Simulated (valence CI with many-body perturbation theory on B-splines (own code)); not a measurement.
## Cn³⁰⁺: one-electron terms

Level of theory: relativistic CI+MBPT: four valence electrons over a frozen Dirac-Fock core [Xe] 4f14 5d10, a basis of 7 s, 7 p, 7 d, 7 f, 4 g, 2 h functions for each j, with the one-electron correlation potential Σ1, the two-electron term Σ2, the three-electron term Σ3, Breit, model QED; selected CI, second order for the rest, scaled by the run's own slope (own B-spline code, finite nucleus).

No measured spectrum was set against this ion. As an estimate, large intervals hold to a few tenths of a per cent, small ones and those within an open d or f shell to about a per cent. The start configuration was taken from a lighter ion of the sequence.

These are the spectroscopic orbitals of the CI (the correlating ones are not listed), shaped by the core and the other valence electrons. h is the expectation value of the core's Dirac-Fock operator, without the valence repulsion; Σ1 is computed up to l = 3 at one energy for each symmetry, that of its lowest orbital but kept below the first core excitation, so for empty shells it is not the orbital's own correlation shift; Breit and QED include the response of the core.

```csv
Orbital,h (hartree),Σ1 (cm⁻¹),Breit (cm⁻¹),QED (cm⁻¹),⟨r⟩ (bohr)
6s1/2,-33.945,-27840,7419,5759,0.7897
7s1/2,-21.687,-9200,3681,2833,1.235
8s1/2,-15.135,-4478,2055,1608,1.776
6p1/2,-32.016,-29170,11258,1137,0.8138
7p1/2,-20.675,-9626,5703,575,1.272
8p1/2,-14.533,-4719,3173,333,1.826
6p3/2,-28.6,-22562,4065,1125,0.9184
7p3/2,-18.923,-8380,2217,614,1.393
8p3/2,-13.497,-4256,1601,366,1.970
6d3/2,-25.719,-17694,3244,-251,0.9710
7d3/2,-17.328,-7397,1814,-134,1.474
8d3/2,-12.522,-3994,1117,-80.4,2.075
6d5/2,-25.15,-16032,1992,-49.8,0.9957
7d5/2,-17.019,-6893,1131,-23.7,1.503
8d5/2,-12.334,-3768,727,-13.4,2.108
5f5/2,-34.852,-25479,1450,-922,0.5926
6f5/2,-21.635,-12480,811,-331,1.071
5f7/2,-34.511,-24111,-227,-659,0.6012
6f7/2,-21.475,-12310,143,-228,1.081
5g7/2,-26.627,,-1263,-422,0.6494
5g9/2,-26.581,,-1896,-359,0.6526
```

Among the shells of the start configuration 5f2 6s2, Σ1 is largest in size for 6s1/2, where it is 0.37 % of h.

Lowest root of each symmetry, sizes in configuration state functions:

```tsv
J	Parity	Roots	Reference	Variational	Second order	Change by selected CI (cm⁻¹)	Change by second order (cm⁻¹)
0	even	7	29	9602	56091	-10153	-2
1	even	8	51	18718	172982	-6597	-5
2	even	19	91	30101	290760	-7886	-8
3	even	14	86	25917	327834	-6985	-13
4	even	23	96	29280	378405	-6273	-10
5	even	16	72	27221	325081	-5370	-8
6	even	15	60	28049	301702	-5745	-7
7	even	7	33	17092	152252	-5701	-6
8	even	7	22	13666	121827	-5748	-5
9	even	2	7	7904	92366	-5496	-6
10	even	2	3	5433	62963	-5753	-4
0	odd	2	38	6606	62196	-8490	-6
1	odd	8	108	21370	176132	-8013	-8
2	odd	13	161	31407	260713	-8628	-9
3	odd	13	190	31670	310603	-9394	-21
4	odd	14	192	31605	333254	-6227	-17
5	odd	12	173	32000	319073	-7496	-13
6	odd	8	140	28051	309865	-6500	-8
7	odd	6	103	22277	265591	-6986	-10
8	odd	4	70	15858	193937	-7463	-10
9	odd	1	43	7787	112249	-7733	-11
```

Run time: the run behind this took 4.1 min of wall time on one thread of Intel Xeon at 2.3 GHz. The host was shared with other jobs, which can slow a run.
